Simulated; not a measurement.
Problem. The nobelium ion No59+, 43 electrons, occupied as [Kr] 4d7. Method: Dirac Kohn-Sham, LB94 model potential, spin-unpolarised, spherical densities, finite nucleus; open shells fill j = l - 1/2 first; Fermi nuclear charge, rms radius 5.9 fm (estimated from 0.836 A^(1/3) + 0.57 fm); computed with a radial shooting solver on a logarithmic mesh with Libxc functionals. Some entries of the table are withheld. Estimate them.

orbital,occ.,eigenvalue (eV),<r^2> (bohr^2),<r> (bohr)
1s1/2,2,-153229.5,0.0001924,0.01161
2s1/2,2,-32499.28,0.002778,0.04775
2p1/2,2,-31634.86,0.001855,0.03793
2p3/2,4,-25099.39,0.003005,0.04963
3s1/2,2,-10847.35,0.01779,0.1241
3p1/2,2,-10444.36,0.01573,0.1156
3p3/2,4,-8867.058,0.02137,0.1356
3d3/2,4,-8240.463,0.01578,0.1162
3d5/2,6,-7940.268,0.01723,0.1218
4s1/2,2,-4952.868,0.07244,0.2531
4p1/2,2,-4769.134,(1),0.2477
4p3/2,4,-4254.401,(2),0.2786
4d3/2,4,-3972.681,0.08097,(3)
4d5/2,3,-3874.026,0.08575,(4)
5s1/2,0,-2834.816,0.2135,0.4365
5p1/2,0,-2745.688,0.2132,0.4351
5p3/2,0,-2520.295,0.2534,0.4747

Solution. 
(1) 4p1/2 <r^2> (bohr^2): 0.06998
(2) 4p3/2 <r^2> (bohr^2): 0.08807
(3) 4d3/2 <r> (bohr): 0.2655
(4) 4d5/2 <r> (bohr): 0.2736

Cost: the calculation behind this took 0.11 s on one thread (processor not recorded).
